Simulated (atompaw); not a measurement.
**PBE PAW (atompaw) dataset for nickel, non-relativistic all-electron reference.**

The input file (atompaw 4.2.0.5):

```
Ni 28
GGA-PBE loggrid 1500 logderivrange -3 5 201
4 4 3 0 0 0
4 1 0
3 2 8
0 0 0
c
c
c
v
c
c
v
v
2
3.00 2.35 2.00 2.60
y
3
n
y
4.3
n
y
-0.1
n
custom rrkj gramschmidtortho sinc
bessel
3.00
2.35
3.00
3.00
1.70
1.70
PWSCFOUT
UPFDX 0.0125d0 UPFXMIN -7.d0 UPFZMESH 28.d0
END
```

Command:

```bash
atompaw < Ni.input > Ni.log
```

Resulting log (summary file):

```
Completed calculations for Ni (AE)

 Exchange-correlation type: GGA, Perdew-Burke-Ernzerhof

 Radial integration grid is logarithmic
 r0 =   2.9784097E-04 h =   8.3395472E-03   n =      1500 rmax =   8.0000000E+01

 Non-relativistic calculation

 AEatom converged in  37 iterations
   nz     =  28.00
   delta  =       5.539729004073E-17

 All Electron Orbital energies:
  n  l      occupancy      energy
  1  0      2.0000000E+00 -5.9696907E+02
  2  0      2.0000000E+00 -7.0764754E+01
  3  0      2.0000000E+00 -7.9415910E+00
  4  0      2.0000000E+00 -4.0595132E-01
  2  1      6.0000000E+00 -6.1774748E+01
  3  1      6.0000000E+00 -5.1971150E+00
  4  1      0.0000000E+00 -9.2579031E-02
  3  2      8.0000000E+00 -6.7745391E-01

 Total energy
   Total                    :    -3015.96904054716379

 ---
 Completed calculations for Ni (SC)

 Exchange-correlation type: GGA, Perdew-Burke-Ernzerhof

 Radial integration grid is logarithmic
 r0 =   2.9784097E-04 h =   8.3395472E-03   n =      1500 rmax =   8.0000000E+01

 Non-relativistic calculation

 SCatom converged in   1 iterations
   nz     =  28.00
   delta  =       1.679410851079E-18

 Valence Electron Orbital energies:
  n  l      occupancy      energy
   4  0      2.0000000E+00 -4.0595132E-01
   4  1      0.0000000E+00 -9.2579031E-02
   3  2      8.0000000E+00 -6.7745391E-01

 Total energy
   Total                    :    -3015.96904054676997
   Valence                  :     -184.35312286260671

 PAW parameters:
       lmax =            2
         rc =    3.0176839140733493
        irc =         1107
   rc_shape =    2.3693502200356287
    rc_vloc =    2.0053166698828058
    rc_core =    2.6187635682782640
   Vloc: truncated form - Vps(r)=A.sin(qr)/r for r<rc
   Projector type: RRKJ pseudization + Gram-Schmidt ortho.
   Sinc^2 compensation charge shape zeroed at   2.3694E+00

 Number of basis functions     6
 No.   n  nodes  l      Energy         Cp coeff         Occ
  1    4    3    0   -0.4059513E+00  0.1000000E+01  0.2000000E+01
  2  999    4    0    0.3000000E+01  0.2550231E+00  0.0000000E+00
  3    4    2    1   -0.9257903E-01  0.1000000E+01  0.0000000E+00
  4  999    3    1    0.4300000E+01  0.4780522E+00  0.0000000E+00
  5    3    0    2   -0.6774539E+00  0.1000000E+01  0.8000000E+01
  6  999    1    2   -0.1000000E+00  0.6034580E-01  0.0000000E+00

 Eigenvalues of overlap operator (in the basis of projectors):
    1        1.89512292E-01
    2        7.23650690E-01
    3        1.76754291E+00
    4        4.06312055E+00
    5        5.32777741E+00
    6        2.98517743E+01

 Orbital leakage outside PAW augmentation regions
   orb  is_core?  %out_of_sphere
   1 0    T           0.00
   2 0    T           0.00
   3 0    T           0.00
   4 0    F          37.56
   2 1    T           0.00
   3 1    T           0.00
   4 1    F          72.50
   3 2    F           1.13

 Summary of PAW energies
   Total valence energy     :   -184.35312599136648
   Smooth energy            :     21.23983223940543
   One center               :   -205.59295823077193
   Smooth kinetic           :     20.78861564545708
   Vloc energy              :      2.54402098809068
   Smooth exch-corr         :     -4.39801334278772
   One-center xc            :   -120.94351919257423
```

The run took about 0.56 s on one core of a shared server CPU.
